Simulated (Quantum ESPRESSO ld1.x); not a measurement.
The numbers below are computed, except where a source is named.
All-electron atom: Bk20+ in [Xe] 4f14 5d9. Level of theory: Dirac Kohn-Sham, PW91, spin-unpolarised, spherical densities, point nucleus; open shells fill j = l - 1/2 first (ld1.x of Quantum ESPRESSO 7.5).

Normalised radial functions P(r) = r R(r) (large component), r in bohr:

```
   r/bohr * 6p3/2 (the largest magnitude, 1.15, reaches the edge; | marks zero)
0.0007906                             *
 0.001046                             *
 0.001384                             *
 0.001831                             *
 0.002443                             *
 0.003232                             *
 0.004276                             |*
 0.005658                             |*
 0.007486                             | *
 0.009985                             |  *
  0.01321                             |   *
  0.01748                             |    *
  0.02313                             |     *
   0.0306                             |     *
  0.04081                             |    *
    0.054                             |*
  0.07145                         *   |
  0.09454                     *       |
   0.1261                      *      |
   0.1668                             |*
   0.2208                             |         *
   0.2921                             |         *
   0.3865                         *   |
   0.5155            *                |
    0.682                   *         |
   0.9024                             |            *
    1.194                             |                          *
     1.58                             |                  *
    2.107                             |     *
    2.788                             |*
    3.689                             *
```

6p3/2 (empty): eigenvalue -340.01 eV, 4 radial nodes at r = 0.0582, 0.162, 0.364, 0.772 bohr, <r> = 1.21 bohr, 90 % of the charge inside 1.67 bohr.

Timing: the calculation behind this needed 0.83 s of wall time on one thread (processor not recorded).
